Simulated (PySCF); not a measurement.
Results of a calculation; reference values are marked as such.
## Ge2H3ClO2F

Ge2H3ClO2F is a small molecule (built as: Ge site whose three back bonds go to GeH3, F, Cl; end group OO), neutral, doublet. The structure, one conformer, was relaxed in the gas phase by PBE0-D3(BJ)/def2-SVP. No frequency run checks that it is a minimum.

SMILES: [O][O][Ge]([F])([Cl])[GeH3]

Coordinates in Å:
```
Ge1    -1.027   -0.304    0.013
Ge2     1.396   -0.298    0.074
F3     -1.716   -1.163   -1.323
Cl4    -2.128   -0.933    1.736
O5     -1.543    1.468   -0.280
O6     -0.462    2.161   -0.509
H7      1.812   -1.742    0.390
H8      1.814    0.655    1.194
H9      1.898    0.133   -1.305
```

EPR values by unrestricted B3LYP, IGLO-III on Cl F O, def2-TZVP-core on Ge, pcH-1 on H (-core: s and p functions uncontracted, three tight s functions added).

(1) Predict g and the largest hyperfine couplings. Where does the spin sit?

(2) How do the isotropic couplings move with BHandHLYP?

Answers

(1) g = 2.0020, 2.0075, 2.0316. The spin sits on O6 (70 %, bonded to 1 O), O5 (32 %, bonded to 1 Ge + 1 O) by Mulliken populations.
| atom | isotope | isotropic (MHz) | dipolar, principal values (MHz) |
| --- | --- | --- | --- |
| O6 | 17O | -50.6 | -226.4, 111.1, 115.3 |
| O5 | 17O | -30.8 | -119.3, 56.3, 63.0 |
| F3 | 19F | 7.0 | -5.7, -5.5, 11.2 |
| Ge1 | 73Ge | 11.4 | -0.6, -0.3, 0.9 |
| H8 | 1H | -0.5 | -2.0, -1.9, 4.0 |
| H9 | 1H | -0.9 | -2.0, -1.9, 3.9 |

(2) O6 -50.6 to -84.6 MHz, O5 -30.8 to -49.1 MHz, F3 7.0 to 3.1 MHz, Ge1 11.4 to 9.1 MHz.

Hyperfine couplings lack scalar relativity, which matters from Cu on.

Timing: of two timed runs behind this (inputs of 9 atoms), the shorter took 8.1 min of wall time and the longer 9.1 min, on one thread of Arm Neoverse V1. The hosts were shared with other jobs.
